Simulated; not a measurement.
Values are calculated unless marked as measured or tabulated.
Neutral hafnium, configuration [Xe] 4f14 6s2 6p2 (not the ground configuration).

Level of theory: scalar-relativistic Kohn-Sham, LDA (Slater exchange, VWN5 correlation), spin-unpolarised, spherical densities, finite nucleus; Fermi nuclear charge, rms radius 5.347 fm (a radial shooting solver on a logarithmic mesh with Libxc functionals).

Energy parts (eV):
total: -409993.14
kinetic: 448960.75
electron-nucleus: -1011034.66
Hartree: 160197.47
exchange-correlation: -8116.71

Orbitals (lengths in bohr, moments of r in powers of bohr; r(90%) holds 90 % of the orbital's charge):
1s: occ. 2; eigenvalue (eV) -65216.44; r(90%) 0.0345; <1/r> 83.71
2s: occ. 2; eigenvalue (eV) -11161.30; r(90%) 0.125; <1/r> 19.55
2p: occ. 6; eigenvalue (eV) -9807.814; r(90%) 0.117; <1/r> 17.85
3s: occ. 2; eigenvalue (eV) -2548.212; r(90%) 0.306; <1/r> 7.231
3p: occ. 6; eigenvalue (eV) -2143.683; r(90%) 0.312; <1/r> 6.708
3d: occ. 10; eigenvalue (eV) -1663.227; r(90%) 0.294; <1/r> 6.349
4s: occ. 2; eigenvalue (eV) -518.5315; r(90%) 0.673; <1/r> 3.067
4p: occ. 6; eigenvalue (eV) -385.7086; r(90%) 0.725; <1/r> 2.793
4d: occ. 10; eigenvalue (eV) -213.8407; r(90%) 0.805; <1/r> 2.476
5s: occ. 2; eigenvalue (eV) -74.4650; r(90%) 1.62; <1/r> 1.180
5p: occ. 6; eigenvalue (eV) -42.6616; r(90%) 1.94; <1/r> 0.9889
4f: occ. 14; eigenvalue (eV) -24.3880; r(90%) 1.14; <1/r> 1.921
6s: occ. 2; eigenvalue (eV) -8.1619; r(90%) 4.51; <1/r> 0.4118
5d: occ. 0; eigenvalue (eV) -7.7680; r(90%) 3.26; <1/r> 0.6270
6p: occ. 2; eigenvalue (eV) -3.1876; r(90%) 6.26; <1/r> 0.3009
7s: occ. 0; eigenvalue (eV) -0.5550; r(90%) 13.2; <1/r> 0.1431

The highest occupied level is 6p at -3.188 eV. The configuration is held as typed, so some empty levels lie below it. Summed over all electrons, <r^2> = 91.12 bohr^2, which gives a Langevin (diamagnetic) susceptibility term of -72.2 x 10^-6 cm^3/mol. The electron density at the nucleus is 1.277e+06 e/bohr^3 (large components only).

The run behind this took 0.17 s of wall time on one thread (processor not recorded).
